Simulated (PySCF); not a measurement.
A series of related molecules.

All values: CAM-B3LYP/def2-SVPD (PySCF) at GFN2-xTB geometries, gas phase, one conformer each. Core orbitals are frozen in the response; Δα² is half the sum of the squared differences of the principal polarisabilities.

(1) Rank by mean static polarisability, lowest first.
A. `O=CN1CCC[Si@@H]1O`
B. `[SiH2]1CCN[Si@@H]1O`
C. `S[Si@H]1CCCN1`
D. `O[Si@H]1C=CCN1`
E. `O[Si@@H]1C[SiH2]CCN1`

(2) Rank by HOMO energy, lowest first.
A. `O[Si@H]1C=CCN1`
B. `O[Si@H]1CCCNC1`
C. `O=CN1CCC[Si@@H]1O`
D. `C1CN[Si@@H](S)C1`

(3) Rank by polarisability anisotropy Δα, highest first.
A. `[SH:1][Si@H:2]1[CH2:3][CH2:4][CH2:5][NH:6]1` with H–S1–Si2–C3 72°, S1–Si2–C3–C4 142°, Si2–C3–C4–C5 -40°, C3–C4–C5–N6 40°, C4–C5–N6–Si2 -19°
B. `[OH:1][Si@@H:2]1[CH2:3][SiH2:4][CH2:5][CH2:6][NH:7]1` with H–O1–Si2–C3 59°, O1–Si2–C3–Si4 -162°, Si2–C3–Si4–C5 47°, C3–Si4–C5–C6 -57°, Si4–C5–C6–N7 63°
C. `[OH:1][Si@H:2]1[CH2:3][CH2:4][CH2:5][NH:6][CH2:7]1` with H–O1–Si2–C3 -176°, O1–Si2–C3–C4 78°, Si2–C3–C4–C5 52°, C3–C4–C5–N6 -68°, C4–C5–N6–C7 70°
D. `[O:1]=[CH:2][N:3]1[CH2:4][CH2:5][CH2:6][Si@@H:7]1[OH:8]` with O1–C2–N3–C4 1°, C6–Si7–O8–H -54°, C2–N3–C4–C5 -150°, N3–C4–C5–C6 -43°, C4–C5–C6–Si7 35°, C5–C6–Si7–O8 102°
E. `[OH:1][Si@H:2]1[NH:3][CH2:4][CH2:5][SiH2:6]1` with H–O1–Si2–N3 -50°, O1–Si2–N3–C4 151°, Si2–N3–C4–C5 -49°, N3–C4–C5–Si6 44°, C4–C5–Si6–Si2 -23°

Results:

(1) D (10.04 Å³), A (12.19 Å³), B (12.72 Å³), C (12.94 Å³), E (13.90 Å³).

(2) C (-8.91 eV), A (-8.33 eV), D (-8.11 eV), B (-7.20 eV).

(3) A (3.97 Å³), D (3.49 Å³), B (2.73 Å³), E (2.37 Å³), C (2.05 Å³).

All values together:

```json
{"SMILES": "S[Si@H]1CCCN1", "formula": "C3H9NSSi", "μ (D)": "1.63", "HOMO (eV)": "-8.11", "LUMO (eV)": "1.07", "α (Å³)": "12.94", "Δα (Å³)": "3.97", "electrons": "64", "α per electron (Å³)": "0.202"}
{"SMILES": "O=CN1CCC[Si@@H]1O", "formula": "C4H9NO2Si", "μ (D)": "4.13", "HOMO (eV)": "-8.91", "LUMO (eV)": "0.59", "α (Å³)": "12.19", "Δα (Å³)": "3.49", "electrons": "70", "α per electron (Å³)": "0.174"}
{"SMILES": "O[Si@H]1C=CCN1", "formula": "C3H7NOSi", "μ (D)": "2.07", "HOMO (eV)": "-8.33", "LUMO (eV)": "0.84", "α (Å³)": "10.04", "Δα (Å³)": "3.40", "electrons": "54", "α per electron (Å³)": "0.186"}
{"SMILES": "O[Si@H]1CCCNC1", "formula": "C4H11NOSi", "μ (D)": "0.85", "HOMO (eV)": "-7.20", "LUMO (eV)": "0.86", "α (Å³)": "12.04", "Δα (Å³)": "2.05", "electrons": "64", "α per electron (Å³)": "0.188"}
{"SMILES": "O[Si@@H]1C[SiH2]CCN1", "formula": "C3H11NOSi2", "μ (D)": "1.76", "HOMO (eV)": "-8.25", "LUMO (eV)": "1.00", "α (Å³)": "13.90", "Δα (Å³)": "2.73", "electrons": "72", "α per electron (Å³)": "0.193"}
{"SMILES": "O[Si@H]1NCC[SiH2]1", "formula": "C2H9NOSi2", "μ (D)": "1.88", "HOMO (eV)": "-8.35", "LUMO (eV)": "0.72", "α (Å³)": "12.72", "Δα (Å³)": "2.37", "electrons": "64", "α per electron (Å³)": "0.199"}
```

Conformers: `[SH:1][Si@H:2]1[CH2:3][CH2:4][CH2:5][NH:6]1` with H–S1–Si2–C3 72°, S1–Si2–C3–C4 142°, Si2–C3–C4–C5 -40°, C3–C4–C5–N6 40°, C4–C5–N6–Si2 -19°; `[O:1]=[CH:2][N:3]1[CH2:4][CH2:5][CH2:6][Si@@H:7]1[OH:8]` with O1–C2–N3–C4 1°, C6–Si7–O8–H -54°, C2–N3–C4–C5 -150°, N3–C4–C5–C6 -43°, C4–C5–C6–Si7 35°, C5–C6–Si7–O8 102°; `[OH:1][Si@H:2]1[CH:3]=[CH:4][CH2:5][NH:6]1` with H–O1–Si2–C3 -54°, O1–Si2–C3–C4 126°, C3–C4–C5–N6 -8°, C4–C5–N6–Si2 16°, O1–Si2–N6–C5 -138°; `[OH:1][Si@H:2]1[CH2:3][CH2:4][CH2:5][NH:6][CH2:7]1` with H–O1–Si2–C3 -176°, O1–Si2–C3–C4 78°, Si2–C3–C4–C5 52°, C3–C4–C5–N6 -68°, C4–C5–N6–C7 70°; `[OH:1][Si@@H:2]1[CH2:3][SiH2:4][CH2:5][CH2:6][NH:7]1` with H–O1–Si2–C3 59°, O1–Si2–C3–Si4 -162°, Si2–C3–Si4–C5 47°, C3–Si4–C5–C6 -57°, Si4–C5–C6–N7 63°; `[OH:1][Si@H:2]1[NH:3][CH2:4][CH2:5][SiH2:6]1` with H–O1–Si2–N3 -50°, O1–Si2–N3–C4 151°, Si2–N3–C4–C5 -49°, N3–C4–C5–Si6 44°, C4–C5–Si6–Si2 -23°.

**Question.** How closely does the mean polarisability follow the number of electrons in this set?

**Answer.** The correlation coefficient is 0.86; α per electron runs from 0.174 to 0.202 Å³.

Run times: 6 timed runs behind this (TDDFT CAM-B3LYP/def2-SVPD; inputs of 13 to 18 atoms) took 38 to 83 s of wall time each (median 62 s), on one thread of Arm Neoverse V1 (where recorded). Some hosts were shared with other jobs, which can slow a run.
